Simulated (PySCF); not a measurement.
Positional isomers: styrene silyl+vinyl. Isolated molecules, 0 K electronic values unless said otherwise. One relaxed conformer stands for each flexible species; it need not be the lowest. Strings in code marks are SMILES.

These are PBE-D3(BJ)/def2-TZVP // B3LYP-D3(BJ)/def2-SVP (PySCF 2.14.0) values and carry that method's errors. All candidates: neutral, multiplicity 1. Delta-SCF ions had no search for a lower state. 

```json
{
  "vertical ionisation energy (Delta-SCF)": "7.79 eV",
  "HOMO": "-5.57 eV",
  "HOMO–LUMO gap": "3.12 eV"
}
```

Question: Identify which member has these values.
(A) `C=C/C([SiH3])=C\c1ccccc1` (C–C–C–Si torsion -18°, C–C–C–C torsion 148°)
(B) `C=C/C=C/c1cccc([SiH3])c1` (C–C–C–C torsion -180°, C–C–C–C torsion 1°)
(C) `C=C/C=C/c1ccc([SiH3])cc1` (C–C–C–C torsion 180°, C–C–C–C torsion -2°)
(D) `C=C/C=C/c1ccccc1[SiH3]` (C–C–C–C torsion 180°, C–C–C–C torsion -11°)

Answer: A, `C=C/C([SiH3])=C\c1ccccc1` (C–C–C–Si torsion -18°, C–C–C–C torsion 148°). The others give `C=C/C=C/c1cccc([SiH3])c1` (C–C–C–C torsion -180°, C–C–C–C torsion 1°): 7.60 eV, -5.39 eV, 2.89 eV; `C=C/C=C/c1ccccc1[SiH3]` (C–C–C–C torsion 180°, C–C–C–C torsion -11°): 7.62 eV, -5.41 eV, 2.86 eV; `C=C/C=C/c1ccc([SiH3])cc1` (C–C–C–C torsion 180°, C–C–C–C torsion -2°): 7.58 eV, -5.41 eV, 2.83 eV
